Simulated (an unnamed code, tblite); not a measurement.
Ru(ring)2: gap (eV) at several levels, gas phase, relaxed structures; the unnamed code, xTB through tblite. Core potentials for Ru in the def2 sets, no spin–orbit coupling. Singlets are spin-restricted. Names give formal oxidation states. A dash marks a value that wasn't run or was left out as unsound. The structures are stationary points that may keep the symmetry of their start. Remarks come from the PBE and PBE0 runs and from stability tests at other levels; not every state was tested.

| species | state | geometry | GFN1-xTB | GFN2-xTB | PBE-D4/def2-SVP | PBE-D4/def2-TZVP | r2SCAN-D4/def2-TZVP | PBE0-D4/def2-SVP | remarks |
| --- | --- | --- | --- | --- | --- | --- | --- | --- | --- |
| Ru(P5)2 (P10Ru) | singlet | PBE0-D4/def2-SVP | 1.78 | 1.53 | 2.32 | 2.24 | 2.49 | 4.00 | – |
| Ru(C5H4NH2)2 (C10H12N2Ru) | singlet | PBE-D4/def2-SVP | 2.69 | 2.26 | 3.59 | 3.57 | 3.94 | 6.00 | – |
| Ru(C5H4SiH3)2 (C10H14RuSi2) | singlet | PBE-D4/def2-SVP | 2.46 | 2.19 | 3.79 | 3.74 | 4.14 | 6.29 | – |
| Ru(C5H4vinyl)2 (C14H14Ru) | singlet | PBE0-D4/def2-SVP | 2.26 | 1.97 | 3.32 | – | – | 5.53 | restricted SCF unstable in HF |
| Ru(C5H4COMe)2 (C14H14O2Ru) | singlet | PBE-D4/def2-SVP | 1.97 | 1.68 | 2.92 | 2.87 | 3.25 | 5.39 | – |

Over the 4 species that have every level, the mean is 2.22 at GFN1-xTB, 1.91 at GFN2-xTB, 3.16 at PBE-D4/def2-SVP, 3.11 at PBE-D4/def2-TZVP, 3.46 at r2SCAN-D4/def2-TZVP, 5.42 at PBE0-D4/def2-SVP. Orbital gaps grow with the share of exact exchange and aren't one observable across functionals.

Hardware: 84 runs behind this (inputs of 11 to 31 atoms), on 1 to 4 threads of various AMD EPYC, Arm Neoverse and Intel Xeon processors, plus one NVIDIA H100 GPU for 12 of the runs. The unnamed code was a development build.
